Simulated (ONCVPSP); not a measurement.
Cutoff test, chromium, ONCV

chromium, optimised norm-conserving Vanderbilt (ONCV), made with ONCVPSP 4.0.1 (PBE, scalar-relativistic). Core [Ar], reference 3d5.5 4s0.5. Waves: 4s: rc 3.00 bohr, ncon 5, nbas 8, qcut 2.4 1/bohr, 1 projector; p scattering state at 0.24 Ha: rc 2.55 bohr, ncon 5, nbas 8, qcut 3.4 1/bohr, 1 projector; 3d: rc 1.50 bohr, ncon 4, nbas 8, qcut 10.1 1/bohr, 3 projectors, debl 3.6 Ha. Local part: polynomial inside 1.45 bohr (lpopt 4, dvloc0 1 Ha). Core correction: polynomial model core, fcfact 0.25.

Task: For each optimised wave give the share of its norm inside rc, the residual kinetic energy above qcut (Ha) and the cutoffs (Ha) for errors of 10, 1, 0.1 and 0.01 mHa per electron.

Result:

| wave | norm inside rc | residual KE | 10 mHa | 1 mHa | 0.1 mHa | 0.01 mHa |
| --- | --- | --- | --- | --- | --- | --- |
| 4s | 0.411 | 1.1e-03 | 1.5 | 3.0 | 13.2 | 17.3 |
| p projector 1 | 0.125 | 1.7e-04 | 0.8 | 2.4 | 13.4 | 28.1 |
| 3d | 0.583 | 4.2e-05 | 32.8 | 39.8 | 46.3 | not reached |
| d projector 2 | 0.155 | 1.2e-04 | 37.8 | 45.2 | 53.1 | 126.3 |
| d projector 3 | 0.139 | 1.1e-03 | 43.6 | 51.4 | 88.1 | 153.5 |

The occupied waves need 40 Ha and 46 Ha for 1 and 0.1 mHa. Note: no bound ghost flagged; GHOST(+) flagged for s at 7.6 eV. 3 of 4 tests not solved or not reliable.

Timing: the ONCVPSP run behind this took 2.7 s (wall time) on one thread (processor not recorded).
